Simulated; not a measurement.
Consider the ligand exchange at a Ta–C bond: `[CH3][Ta]([NH2])(=[O])[F]` + NH₃ → `[NH2][Ta]([NH2])(=[O])[F]` + CH₄.

Gas-phase electronic energies from the program, PBE0-D4/def2-TZVP geometries. CCSD(T)/CBS adds triple-zeta CCSD(T) − MP2 to the extrapolated MP2 energy (def2 sets, frozen cores). This one scheme is used for every species. Functionals use def2-TZVPP. B3LYP here is the variant with VWN-RPA as its local correlation; programs differ in this. def2 core potentials past Kr. For Ta outer-core shells are correlated without core-valence functions, which leaves a few kJ/mol of doubt a bond. One conformer a species, not always the lowest.

```tsv
level	ΔE (kcal/mol)
PBE-D4	-24.2
B97M-V	-25.3
B3LYP-D4	-25.6
BHLYP-D4	-25.9
ωB97X-V	-25.1
B2PLYP	-25.6
BHLYP	-26.0
CCSD/CBS(def2)	-24.3
```

Problem. What does CCSD(T)/CBS give? (Estimate.)

Solution. The program gave: -24.2 kcal/mol. The listed levels differ from it by 0.0, -1.1, -1.4, -1.7, -0.9, -1.4, -1.8, -0.1 kcal/mol.

Largest T1 diagnostic among the species: 0.020.

At CCSD(T), def2-SVP lies −3.1 kcal/mol from the extrapolated value and def2-TZVPP −0.2 kcal/mol. Leaving LDA and LC-ωPBE aside and taking each functional with its dispersion term where it has one, the values, not all of them listed here, spread over 1.9 kcal/mol, from CAM-B3LYP-D4 to PBE-D4. In def2-TZVPP, CCSD(T) changes the Hartree–Fock value by +2.1 kcal/mol (the triples alone add +0.1 kcal/mol) and MP2 changes it by +1.6 kcal/mol.

CCSD(T)/CBS has its own doubt, a few kJ/mol and more with outer-core shells, so smaller differences from it don't rank the levels.

Wall-clock times of runs on species here (4 to 10 atoms): LC-wPBE/def2-TZVPP single point, 0.75 s on 2 threads; BHLYP-D4/def2-TZVPP single point (4 runs), 0.25 to 2.9 s each on 2 to 4 threads; wB97X-V/def2-TZVPP single point (4 runs), 0.75 to 8.5 s each on 2 to 4 threads; CCSD(T)/def2-TZVPP single point (4 runs), 0.55 s to 5 min each on 2 to 4 threads. The processor was AMD EPYC 7R13 (where recorded). Some hosts were shared, and the program was a development build.
